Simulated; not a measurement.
Reactions of C2H4ClNOSi (`C[SiH](Cl)N=C=O`).

Calculated with an electronic-structure code (gas phase, PBE0-D4/def2-TZVP geometries, no zero-point term in ΔE). CBS: MP2 limit from def2 TZ/QZ plus the TZ coupled-cluster correction, frozen cores. This one scheme is used for every species. One conformer a species, not always the lowest.

(1) Order these by ΔE at CCSD(T)/CBS, lowest first. (Estimate.)
A. `C[SiH](Cl)N=C=O` + `C#C[Si](F)(F)Cl` → `C[SiH](Cl)C#C[Si](F)(F)Cl` + `N=C=O`
B. `C[SiH](Cl)N=C=O` + `CCSSC` → `CCSSCC` + `O=C=N[SiH2]Cl`
C. `C[SiH](Cl)N=C=O` + `N=C(O)F` → `C/N=C(/O)F` + `O=C=N[SiH2]Cl`
D. `C[SiH](Cl)N=C=O` + HCl → `C[SiH](Cl)Cl` + `N=C=O`

Largest T1 diagnostic: 0.018, for `N=C=O`.

Results:

(1) D (-2.1 kJ/mol), B (+50.3 kJ/mol), A (+62.1 kJ/mol), C (+86.3 kJ/mol).

Wall times of runs on species here: PBE0-D4/def2-TZVP vibrational analysis (11 runs), 1.5 s to 3 min each. They ran on 2 to 4 threads of various AMD EPYC, Arm Neoverse and Intel Xeon processors (where recorded), plus one NVIDIA H100 GPU for 2 of the runs. Some shared hosts and GPUs; development build.
